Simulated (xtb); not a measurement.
xtb input (GFN2-xTB):

```bash
xtb mol.xyz --gfn 2 --ohess tight --chrg 0 --uhf 1
```
mol.xyz:
```
8

Si     2.49778831     0.11006263    -0.27884359
O      0.91232517     0.31228210    -0.81699111
Si    -0.63028993     0.16711332    -0.47053119
Cl    -1.03828293    -1.77356457     0.15306746
Cl    -1.17124689     1.44729255     1.01329283
H      2.61168440    -1.18204899     0.36902223
H      3.39943480     0.29643227    -1.42374850
H     -1.39869722     0.46895601    -1.65497763
```

Output:

```
           -------------------------------------------------
          |                Calculation Setup                |
           -------------------------------------------------

           -------------------------------------------------
          |                 G F N 2 - x T B                 |
           -------------------------------------------------

        Reference                      10.1021/acs.jctc.8b01176
      * Hamiltonian:
        H0-scaling (s, p, d)           1.850000    2.230000    2.230000
        zeta-weighting                 0.500000
      * Dispersion:
        s8                             2.700000
        a1                             0.520000
        a2                             5.000000
        s9                             5.000000
      * Repulsion:
        kExp                           1.500000    1.000000
        rExp                           1.000000
      * Coulomb:
        alpha                          2.000000
        third order                    shell-resolved
        anisotropic                    true
        a3                             3.000000
        a5                             4.000000
        cn-shift                       1.200000
        cn-exp                         4.000000
        max-rad                        5.000000

          ...................................................
          :                      SETUP                      :
          :.................................................:
          :  # basis functions                  47          :
          :  # atomic orbitals                  43          :
          :  # shells                           17          :
          :  # electrons                        31          :
          :  max. iterations                   250          :
          :  Hamiltonian                  GFN2-xTB          :
          :  restarted?                      false          :
          :  GBSA solvation                  false          :
          :  PC potential                    false          :
          :  electronic temp.          300.0000000     K    :
          :  accuracy                    1.0000000          :
          :  -> integral cutoff          0.2500000E+02      :
          :  -> integral neglect         0.1000000E-07      :
          :  -> SCF convergence          0.1000000E-05 Eh   :
          :  -> wf. convergence          0.1000000E-03 e    :
          :  Broyden damping             0.4000000          :
          :  net charge                          0          :
          :  unpaired electrons                  1          :
          ...................................................

 iter      E             dE          RMSdq      gap      omega  full diag
   1    -18.2450384 -0.182450E+02  0.842E+00    2.62       0.0  T
   2    -18.3382642 -0.932257E-01  0.525E+00    2.24       1.0  T
   3    -18.3411899 -0.292569E-02  0.278E+00    2.65       1.0  T
   4    -18.3493259 -0.813603E-02  0.147E+00    2.46       1.0  T
   5    -18.3552875 -0.596156E-02  0.576E-01    2.58       1.0  T
   6    -18.3548110  0.476440E-03  0.372E-01    2.58       1.0  T
[...]
     #   Z          #   Z                                           value/Å
     1  14 Si       2   8 O                                       1.6416391
     2   8 O        3  14 Si                                      1.6020351
     3  14 Si       4  17 Cl                                      2.0072976 (max)
     3  14 Si       5  17 Cl                                      2.0038181
     1  14 Si       6   1 H                                       1.4540011
Molecule has no symmetry elements
It seems to be the C1 point group
     1  14 Si       7   1 H                                       1.4534444
     3  14 Si       8   1 H                                       1.4474837 (min)

 * 3 distinct bonds (by element types)

   Z      Z             #   av. dist./Å        max./Å        min./Å
   1 H   14 Si          3     1.4516431     1.4540011     1.4474837
   8 O   14 Si          2     1.6218371     1.6416391     1.6020351
  14 Si  17 Cl          2     2.0055578     2.0072976     2.0038181

           -------------------------------------------------
          |               Frequency Printout                |
           -------------------------------------------------
 projected vibrational frequencies (cm⁻¹)
eigval :       -0.00     0.00     0.00     0.00     0.00     0.00
eigval :        8.37    43.84    60.89   141.18   195.89   242.08
eigval :      448.86   536.79   570.29   579.59   628.13   635.56
eigval :      687.08   718.39  1094.03  2322.08  2329.36  2367.07
 reduced masses (amu)
   1: 24.53   2: 29.44   3: 30.58   4: 31.69   5: 32.47   6: 32.51   7:  6.26   8: 22.53
   9: 21.94  10: 31.64  11: 23.07  12: 24.79  13: 30.82  14: 30.25  15: 17.52  16:  6.51
  17:  2.86  18:  4.85  19:  3.84  20:  6.44  21: 18.11  22:  1.63  23:  2.15  24:  1.85
 IR intensities (km·mol⁻¹)
   1:  0.40   2:  0.26   3:  0.02   4:  0.04   5:  0.39   6:  0.34   7:  2.09   8:  0.49
   9:  1.89  10:  4.85  11: 17.00  12: 27.34  13: 33.48  14: 66.26  15: 12.92  16: 44.59
  17:272.45  18:135.01  19:335.51  20: 44.02  21:661.33  22:131.80  23:363.84  24:191.54
 Raman intensities (Ä⁴*amu⁻¹)
   1:  0.00   2:  0.00   3:  0.00   4:  0.00   5:  0.00   6:  0.00   7:  0.00   8:  0.00
   9:  0.00  10:  0.00  11:  0.00  12:  0.00  13:  0.00  14:  0.00  15:  0.00  16:  0.00
  17:  0.00  18:  0.00  19:  0.00  20:  0.00  21:  0.00  22:  0.00  23:  0.00  24:  0.00
 output can be read by thermo (or use thermo option).
 writing <g98.out> molden fake output.
 recommended (thermochemical) frequency scaling factor: 1.0
           -------------------------------------------------
          |             Thermodynamic Functions             |
           -------------------------------------------------

c1  symmetry found (for desy threshold:  0.10E+00) used in thermo

          ...................................................
          :                      SETUP                      :
          :.................................................:
          :  # frequencies                          18      :
          :  # imaginary freq.                       0      :
          :  linear?                             false      :
          :  only rotor calc.                    false      :
          :  symmetry                               c1      :
          :  rotational number                       1      :
          :  scaling factor                  1.0000000      :
          :  rotor cutoff                   50.0000000 cm⁻¹ :
          :  imag. cutoff                  -20.0000000 cm⁻¹ :
          :.................................................:

    mode    ω/cm⁻¹     T·S(HO)/kcal·mol⁻¹    T·S(FR)/kcal·mol⁻¹   T·S(vib)
   ------------------------------------------------------------------------
       1      8.37    -2.49368 (  0.08%)    -1.58437 ( 99.92%)    -1.58508
       2     43.84    -1.51384 ( 37.15%)    -1.09518 ( 62.85%)    -1.25072
       3     60.89    -1.32020 ( 68.75%)    -0.99794 ( 31.25%)    -1.21950
       4    141.18    -0.83119 ( 98.45%)    -0.74895 (  1.55%)    -0.82991
       5    195.89    -0.64739 ( 99.58%)    -0.65196 (  0.42%)    -0.64741
       6    242.08    -0.53295 ( 99.82%)    -0.58925 (  0.18%)    -0.53305
   ------------------------------------------------------------------------

   temp. (K)  partition function   enthalpy   heat capacity  entropy
                                   cal/mol     cal/K/mol   cal/K/mol   J/K/mol
 298.15  VIB  0.412E+04             3549.660     18.112     24.174
         ROT  0.507E+06              888.752      2.981     29.087
         INT  0.209E+10             4438.413     21.093     53.261
Note: The following floating-point exceptions are signalling: IEEE_UNDERFLOW_FLAG IEEE_DENORMAL
normal termination of xtb
         TR   0.171E+28             1481.254      4.968     40.830
         TOT                        5919.6666    26.0615    94.0910   393.6768

       T/K    H(0)-H(T)+PV         H(T)/Eh          T*S/Eh         G(T)/Eh
   ------------------------------------------------------------------------
    298.15    0.943359E-02    0.404383E-01    0.447057E-01   -0.426742E-02
   ------------------------------------------------------------------------

         :::::::::::::::::::::::::::::::::::::::::::::::::::::
         ::                  THERMODYNAMIC                  ::
         :::::::::::::::::::::::::::::::::::::::::::::::::::::
         :: total free energy         -18.297404534503 Eh   ::
         ::.................................................::
         :: total energy              -18.293137117884 Eh   ::
         :: zero point energy           0.031004674743 Eh   ::
         :: G(RRHO) w/o ZPVE           -0.035272091362 Eh   ::
         :: G(RRHO) contrib.           -0.004267416619 Eh   ::
         :::::::::::::::::::::::::::::::::::::::::::::::::::::

optimized geometry written to: xtbopt.xyz

           -------------------------------------------------
          | TOTAL ENERGY              -18.293137117884 Eh   |
          | TOTAL ENTHALPY            -18.252698853972 Eh   |
          | TOTAL FREE ENERGY         -18.297404534503 Eh   |
          | GRADIENT NORM               0.000145868399 Eh/α |
          | HOMO-LUMO GAP               2.543489009401 eV   |
           -------------------------------------------------

------------------------------------------------------------------------
------------------------------------------------------------------------
 total:
 SCF:
 ANC optimizer:
 analytical hessian:
```
